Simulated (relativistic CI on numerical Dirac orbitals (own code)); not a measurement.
# Calculated levels, Cm III

These numbers are calculated, not measured: Dirac-Coulomb-Breit CI, orbitals from a KLI potential per configuration, a model potential for QED, valence Slater integrals scaled by 0.85, P86 correlation energy added to each configuration (own radial code, finite nucleus).

CI space (outside the closed core [Rn]): 5f8, 5f7 7s, 5f7 6d, 5f7 7p, 5f6 7s2, 5f7 8s, 5f7 8p. Levels of other configurations are missing.

| No. | Configuration | Term | J | E (cm⁻¹) | % | Next component (%) | Landé g |
| --- | --- | --- | --- | --- | --- | --- | --- |
| 1 | 5f7(8S°) 6d | 9D° | 2 | 0.0 | 82 | 11 7P° | 2.581 |
| 2 | 5f7(8S°) 6d | 9D° | 3 | 323.0 | 79 | 10 7D° | 2.015 |
| 3 | 5f7(8S°) 6d | 9D° | 4 | 882.3 | 75 | 13 7D° | 1.792 |
| 4 | 5f7(8S°) 7s | 9S° | 4 | 1502.4 | 81 | 15 7P° | 1.948 |
| 5 | 5f7(8S°) 6d | 9D° | 5 | 1938.7 | 76 | 12 7D° | 1.684 |
| 6 | 5f8 | 7F | 6 | 3367.8 | 78 | 18 5G | 1.457 |
| 7 | 5f7(8S°) 6d | 9D° | 6 | 3938.2 | 83 | 15 7F° | 1.636 |
| 8 | 5f7(8S°) 7s | 7S° | 3 | 5674.2 | 80 | 16 5P° | 1.927 |
| 9 | 5f8 | 7F | 5 | 7150.2 | 85 | 10 5G | 1.467 |
| 10 | 5f8 | 7F | 4 | 7271.5 | 60 | 22 5D | 1.454 |
| 11 | 5f8 | 7F | 3 | 9456.7 | 74 | 16 5D | 1.467 |
| 12 | 5f8 | 7F | 2 | 10077.6 | 70 | 19 5D | 1.466 |
| 13 | 5f8 | 7F | 1 | 11092.1 | 76 | 19 5D | 1.472 |
| 14 | 5f8 | 7F | 0 | 11346.8 | 75 | 20 5D |  |
| 15 | 5f7(8S°) 6d | 7D° | 4 | 12816.1 | 59 | 12 5D° | 1.584 |
| 16 | 5f7(8S°) 6d | 7D° | 5 | 13403.9 | 66 | 17 5F° | 1.559 |
| 17 | 5f7(8S°) 6d | 7D° | 3 | 13508.2 | 66 | 12 5D° | 1.677 |
| 18 | 5f7(8S°) 6d | 7D° | 2 | 14015.6 | 73 | 9 5D° | 1.906 |
| 19 | 5f7(8S°) 6d | 7D° | 1 | 14696.5 | 82 | 11 5P° | 2.832 |
| 20 | 5f8 | 5D | 4 | 16955.0 | 47 | 33 7F | 1.435 |
| 21 | 5f8 | 3H | 6 | 18001.8 | 21 | 13 5G | 1.113 |
| 22 | 5f7(8S°) 6d | 7D° | 4 | 18679.5 | 11 | 11 7P° | 1.292 |
| 23 | 5f7 6d | 7D° | 3 | 19666.3 | 14 | 14 7F° | 1.432 |
| 24 | 5f7(6I°) 6d | 7K° | 4 | 20832.2 | 17 | 12 5I° | 1.175 |
| 25 | 5f7(6P°) 6d | 7F° | 2 | 21015.1 | 34 | 12 7D° | 1.468 |
| 26 | 5f8 | 5L | 10 | 21033.0 | 71 | 23 3M | 1.164 |
| 27 | 5f7(6D°) 6d | 7G° | 5 | 21170.9 | 13 | 12 7F° | 1.176 |
| 28 | 5f8 | 5G | 4 | 21314.0 | 26 | 20 5H | 1.059 |
| 29 | 5f7(6I°) 6d | 7K° | 4 | 22003.0 | 18 | 11 7P° | 1.227 |
| 30 | 5f7(6P°) 6d | 7F° | 1 | 22093.5 | 72 | 9 7G° | 1.328 |
| 31 | 5f8 | 5L | 7 | 22160.7 | 27 | 23 5H | 1.084 |
| 32 | 5f7(6P°) 6d | 7F° | 3 | 22194.8 | 26 | 18 7G° | 1.364 |
| 33 | 5f8 | 5H | 5 | 22270.3 | 32 | 31 5G | 1.141 |
| 34 | 5f7(6I°) 7s | 7I° | 3 | 22502.5 | 14 | 11 5H° | 1.155 |
| 35 | 5f7(6P°) 6d | 7F° | 0 | 22518.1 | 87 | 12 5D° |  |
| 36 | 5f7(6P°) 6d | 7F° | 2 | 22622.8 | 21 | 19 7P° | 1.563 |
| 37 | 5f8 | 3P | 2 | 22699.6 | 44 | 21 7F | 1.402 |
| 38 | 5f7(6P°) 6d | 7F° | 4 | 22904.9 | 22 | 20 7G° | 1.335 |
| 39 | 5f8 | 5G | 3 | 23295.7 | 47 | 19 5H | 0.890 |
| 40 | 5f7(6P°) 7s | 7P° | 3 | 23580.2 | 30 | 19 7D° | 1.395 |
| 41 | 5f8 | 5L | 9 | 23582.2 | 73 | 12 5K | 1.128 |
| 42 | 5f8 | 5L | 8 | 23594.4 | 52 | 17 3K | 1.084 |
| 43 | 5f8 | 5L | 6 | 23784.9 | 41 | 21 3K | 0.952 |
| 44 | 5f7(6I°) 6d | 7K° | 5 | 23976.2 | 52 | 17 5I° | 0.949 |
| 45 | 5f7(6I°) 6d | 7K° | 6 | 24012.7 | 22 | 12 7L° | 1.151 |
| 46 | 5f7(6I°) 6d | 7L° | 5 | 24110.7 | 47 | 24 5K° | 0.744 |
| 47 | 5f7(6I°) 6d | 7H° | 2 | 24565.2 | 32 | 26 5G° | 0.769 |
| 48 | 5f8 | 5G | 2 | 24796.2 | 74 | 19 3F | 0.465 |
| 49 | 5f7(6I°) 6d | 7I° | 3 | 24801.0 | 24 | 19 5H° | 0.903 |
| 50 | 5f7(6P°) 7s | 7P° | 2 | 24888.8 | 35 | 18 7D° | 1.866 |
| 51 | 5f7(6I°) 6d | 7I° | 4 | 25039.6 | 14 | 12 5H° | 1.073 |
| 52 | 5f7(6I°) 6d | 7K° | 6 | 25312.4 | 35 | 14 7F° | 1.184 |
| 53 | 5f7(6I°) 7s | 7I° | 4 | 25696.8 | 34 | 14 5H° | 0.966 |
| 54 | 5f7(6I°) 6d | 7K° | 7 | 25744.3 | 55 | 17 7L° | 1.087 |
| 55 | 5f7(6I°) 7s | 7I° | 3 | 25800.1 | 31 | 11 5H° | 0.925 |
| 56 | 5f7(6I°) 6d | 7K° | 9 | 26108.8 | 42 | 13 5L° | 1.219 |
| 57 | 5f7(6I°) 6d | 7H° | 3 | 26117.6 | 41 | 23 5G° | 0.865 |
| 58 | 5f7(6P°) 6d | 7D° | 1 | 26174.0 | 70 | 9 5P° | 2.627 |
| 59 | 5f7(6I°) 6d | 7K° | 8 | 26184.1 | 36 | 18 7H° | 1.215 |
| 60 | 5f8 | 5D | 3 | 26339.0 | 57 | 15 7F | 1.382 |
| 61 | 5f7(6I°) 7s | 7I° | 5 | 26384.6 | 31 | 11 5H° | 1.177 |
| 62 | 5f8 | 5H | 7 | 26474.1 | 41 | 40 5L | 1.101 |
| 63 | 5f7(6I°) 6d | 7H° | 8 | 26585.6 | 40 | 18 7K° | 1.261 |
| 64 | 5f7(6I°) 6d | 7L° | 6 | 26655.5 | 53 | 19 5K° | 0.908 |
| 65 | 5f8 | 5I | 6 | 26794.5 | 28 | 25 5H | 1.147 |
| 66 | 5f8 | 5F | 5 | 26871.0 | 43 | 23 5G | 1.276 |
| 67 | 5f8 | 3P | 0 | 26949.9 | 38 | 32 1S |  |
| 68 | 5f7(6P°) 7s | 5P° | 2 | 27018.2 | 38 | 24 5D° | 1.616 |
| 69 | 5f7(6I°) 6d | 7K° | 10 | 27039.0 | 48 | 22 5L° | 1.238 |
| 70 | 5f7(6I°) 6d | 7H° | 4 | 27186.0 | 38 | 25 7I° | 0.994 |

Energies count from the lowest computed level; ° marks odd parity. Percentages are summed over parent terms; the parents shown are those of the largest component, closed shells are left out there.

The mean weight of the leading LS term, summed over parents, in these 70 levels is 48 %, and that of the leading jj configuration (from the same eigenvectors) 39 %.

Correlation outside the listed configurations is missing or only estimated: errors of thousands of cm⁻¹ between configurations and terms are usual at this charge. Rates and lifetimes follow the computed energies and can be off by large factors. The fine structure of a lone outer electron comes out too small, for d and f at times inverted, and misplaced configurations move strength between like terms. The computed lowest level isn't the tabulated ground level, which NIST ASD gives as 5f8 7F6.

LS names give the leading component of a level, which can be under half, so a name can repeat, a term be missing and a line seem to break the LS rules.

Timing: the run behind this needed 14 s of wall time on one thread (processor not recorded).
